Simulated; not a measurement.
Results of a calculation; reference values are marked as such.
Q: All-electron atom: Cm2+ in [Xe] 4f14 5d10 5f8 6p6 6f2 (not the ground configuration). Code: a radial shooting solver on a logarithmic mesh with Libxc functionals. Model: Dirac Kohn-Sham, PBE, spin-unpolarised, spherical densities, point nucleus; open shells fill j = l - 1/2 first. Some entries of the table are withheld. Estimate them.

orbital  occ.  eigenvalue (hartree)  r(max) (bohr)
1s1/2       2             -4728.536       0.007484
2s1/2       2             -898.4511        0.04538
2p1/2       2             -867.1734        0.03200
2p3/2       4             -692.8027        0.04148
3s1/2       2             -230.6391         0.1284
3p1/2       2             -216.4925         0.1186
3p3/2       4             -175.8589         0.1373
3d3/2       4                   (1)         0.1053
3d5/2       6                   (2)         0.1102
4s1/2       2                   (3)         0.2853
4p1/2       2             -54.56156         0.2809
4p3/2       4             -43.74128         0.3167
4d3/2       4             -33.65297         0.3038
4d5/2       6             -31.69510         0.3139
4f5/2       6             -18.41044            (4)
4f7/2       8             -17.88198            (5)
5s1/2       2             -14.61023         0.5862
5p1/2       2             -12.03535         0.6008
5p3/2       4              -9.34813         0.6735
5d3/2       4              -5.60503         0.7198
5d5/2       6              -5.20496         0.7431
6s1/2       0              -2.99078          1.232
6p1/2       2              -2.21485          1.333
6p3/2       4              -1.74731          1.521
5f5/2       6              -1.20781         0.9104
5f7/2       2              -1.15448         0.9280
6d3/2       0              -0.85164          1.925
6d5/2       0              -0.80876          1.998
6f5/2       2              -0.26961          4.477
6f7/2       0              -0.26757          4.525

A: 
(1) 3d3/2 eigenvalue (hartree): -153.9882
(2) 3d5/2 eigenvalue (hartree): -145.9594
(3) 4s1/2 eigenvalue (hartree): -61.00222
(4) 4f5/2 r(max) (bohr): 0.2643
(5) 4f7/2 r(max) (bohr): 0.2687

Run time: the calculation behind this took 0.24 s of wall time on one thread (processor not recorded).
